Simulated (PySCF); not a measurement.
# A series of derivatives of C=CC(=O)[SiH2]F

Parent skeleton `[CH2:1]=[CH:2][C:3](=[O:4])[SiH2:5][F:6]`; one hydrogen on atom 5 is replaced by X. Hydrogens on one atom are averaged.

- NMR shieldings at PBE0/pcSseg-1/GIAO
- GFN2-xTB structure
- run in PySCF 2.14.0 with density-fitted response routines
- one computed conformer, isolated molecule, non-relativistic

Referencing at the same level of theory: TMS for ¹³C and ²⁹Si and ¹H; ¹⁷O against H2O; ¹⁹F against CFCl3.

Parent (X = H): C1 144.7, C2 150.2, C3 233.5, O4 865.4, Si5 -20.9, F6 -220.7, H(C1) 6.91, H(C2) 6.58, H(Si5) 5.17 ppm. Effects are Δδ = δ(X) − δ(H), positive for deshielding.

Problem. Give Δδ (ppm) for X = OCHO, ethynyl, vinyl, tBu, nPr, C2H5, CH3.

Solution. 
```csv
X,SMILES,C1,C2,C3,O4,Si5,F6,H(C1),H(C2),H(Si5)
OCHO,C=CC(=O)[Si@H](F)OC=O,-7.8,-10.1,-9.6,-63.2,-35.4,+47.0,-0.49,+0.84,-0.04
ethynyl,C#C[Si@@H](F)C(=O)C=C,-9.6,-10.7,-5.9,-66.9,-28.1,+18.9,-0.53,+0.77,-0.32
vinyl,C=CC(=O)[Si@@H](F)C=C,-10.7,-10.4,+1.3,-76.3,-10.5,+10.7,-0.59,+0.89,-0.01
tBu,C=CC(=O)[Si@@H](F)C(C)(C)C,-0.1,+0.4,+2.4,-22.3,+10.9,+9.6,+0.01,-0.06,+0.11
nPr,C=CC(=O)[Si@@H](F)CCC,-11.6,-11.0,+2.5,-60.8,+7.8,+1.1,-0.67,+0.90,+0.01
C2H5,C=CC(=O)[Si@H](F)CC,-11.2,-10.8,+2.9,-63.7,+7.3,+11.9,-0.63,+0.91,-0.20
CH3,C=CC(=O)[Si@@H](C)F,-11.1,-10.9,+1.6,-61.7,+11.9,+11.5,-0.65,+0.85,-0.20
```

Problem. Which position responds most, and to which substituents?

Solution. O4: from -76.3 ppm with vinyl to -22.3 ppm with tBu.

Unscaled 19F shifts against computed CFCl3 carry errors that often reach 10 to 50 ppm. Unscaled 17O shifts of doubly bonded oxygen tend to come out too high, by tens of ppm or more. Experimental scales use liquid or dissolved standards, which lie at an offset from isolated H2O (liquid H2O: subtract about 36 ppm).

Run times: 8 timed runs behind this (PBE0/pcSseg-1 NMR shielding; inputs of 11 to 23 atoms) needed 10 to 88 s of wall time each (median 49 s), on one thread of Arm Neoverse N1 or Arm Neoverse V2. The hosts were shared with other jobs.
